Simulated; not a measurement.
The numbers below are computed, except where a source is named.
Lv, 116 electrons, occupied as [Rn] 5f14 6d9 7s2 7p5 (a chosen configuration; the ground configuration is not known).

Level of theory: Dirac Kohn-Sham, LDA (Slater exchange, Perdew-Wang correlation), spin-unpolarised, spherical densities, finite nucleus; open shells are shared between the two j in proportion to 2j + 1; Fermi nuclear charge, rms radius 6.12 fm (estimated from 0.836 A^(1/3) + 0.57 fm) (a radial shooting solver on a logarithmic mesh with Libxc functionals).

Energy parts (eV):
total: -1420787.92
kinetic: 2117764.17
electron-nucleus: -4017285.84
Hartree: 498623.40
exchange-correlation: -19889.65

Orbitals (lengths in bohr, moments of r in powers of bohr; r(max) is where P^2 peaks):
orbital     occ.  eigenvalue (eV)    r(max)       <r>   <1/r>      <r^4>
1s1/2          2        -210834.2  0.004769  0.009161   204.2  4.961e-08
2s1/2          2        -43624.10   0.03225   0.03751   55.54  5.772e-06
2p1/2          2        -42708.55   0.02034   0.02865   56.97  2.900e-06
2p3/2          4        -29405.49   0.03315   0.04281   30.00  9.983e-06
3s1/2          2        -11797.09   0.09357    0.1001   19.21  0.0002105
3p1/2          2        -11307.89   0.08448   0.09195   19.45  0.0001663
3p3/2          4        -8071.194    0.1092    0.1172   12.28  0.0004039
3d3/2          4        -7262.579   0.08220   0.09965   12.18  0.0002407
3d5/2          6        -6736.215   0.08809    0.1063   11.21  0.0002988
4s1/2          2        -3439.418    0.2076    0.2149   8.114   0.003939
4p1/2          2        -3190.423    0.2013    0.2097   8.097   0.003726
4p3/2          4        -2256.931    0.2462    0.2554   5.667   0.007944
4d3/2          4        -1860.501    0.2321    0.2463   5.502   0.007412
4d5/2          6        -1716.095    0.2433    0.2581   5.151   0.008826
4f5/2          6        -1196.976    0.1976    0.2369   4.945   0.007001
4f7/2          8        -1153.972    0.2023    0.2423   4.815   0.007590
5s1/2          2        -933.9490    0.4115    0.4223   3.758    0.05535
5p1/2          2        -818.8885    0.4132    0.4268   3.675    0.05912
5p3/2          4        -543.3156    0.4963    0.5147   2.731     0.1240
5d3/2          4        -373.5265    0.5097    0.5396   2.534     0.1581
5d5/2          6        -335.6146    0.5323    0.5647   2.388     0.1893
5f5/2          6        -132.7991    0.5620    0.6343   2.046     0.3476
5f7/2          8        -124.2437    0.5738    0.6492   1.993     0.3819
6s1/2          2        -193.1006    0.8030    0.8436   1.703     0.8691
6p1/2          2        -148.9768    0.8349    0.8885   1.602      1.095
6p3/2          4         -85.5897     1.021     1.103   1.204      2.626
6d3/2        3.6         -32.6342     1.175     1.341  0.9745      6.445
6d5/2        5.4         -26.8082     1.240     1.429  0.9079      8.461
7s1/2          2         -23.1908     1.727     1.931  0.6803      25.63
7p1/2    1.66667         -12.2267     1.941     2.262  0.5751      52.58
7p3/2    3.33333          -4.9755     2.612     3.173  0.3973      219.9

The highest occupied level is 7p3/2 at -4.975 eV. The electron density at the nucleus is 5.027e+07 e/bohr^3.

Run on one thread of a shared host, so times are rough (Arm Neoverse N1): 0.29 s of CPU time, 0.29 s wall, 14 iterations on 2440 mesh points.
